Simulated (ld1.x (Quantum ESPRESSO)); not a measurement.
LDA (PZ) RRKJ dataset for actinium, scalar-relativistic all-electron reference.

actinium, norm-conserving RRKJ (Kleinman–Bylander form), made with ld1.x (Quantum ESPRESSO) 7.5 (LDA (PZ), scalar-relativistic). Core [Xe] 4f14 5d10, reference 5f0 6s2 6p6 6d1 7s0.5 7p0 (charge +1.5). Waves: 6s (bound): rc 2.70 bohr; 6p (bound): rc 3.40 bohr; 6d (bound): rc 3.20 bohr; 5f (bound, empty): rc 1.45 bohr. Local part: the f channel. Core correction: Bessel-smoothed model core, default radius (core density twice the valence density).

Occupied shells without a wave of their own: 7s. They enter only through the test configuration that unscreens the potential, and ld1.x also counts them in the model core charge.

All-electron outer shells of the reference configuration (LDA (PZ), scalar-relativistic, ld1.x):

```csv
shell,level (eV),outermost node (bohr),outermost maximum (bohr)
5p,-184.30,0.43,0.75
5d,-89.36,0.45,0.86
6s,-49.94,0.83,1.45
6p,-29.28,0.95,1.75
7s,-11.52,1.88,3.49
6d,-10.54,1.17,2.55
5f,-9.00,0.47,1.25
7p,-7.48,2.34,4.48
```

(1) Does the generator finish with these settings?

Answers

(1) No. ld1.x (Quantum ESPRESSO) 7.5 stopped with "run_pseudo: Errors in PS-KS equation": the pseudo-atom solver did not find the valence states with the expected number of nodes, which is the usual sign of a ghost state. Before that it printed "Warning: n=2, l=0 expected 1 nodes, found 2".

Run time: the calculation behind this lasted 1.1 s of wall time on one thread (processor not recorded).
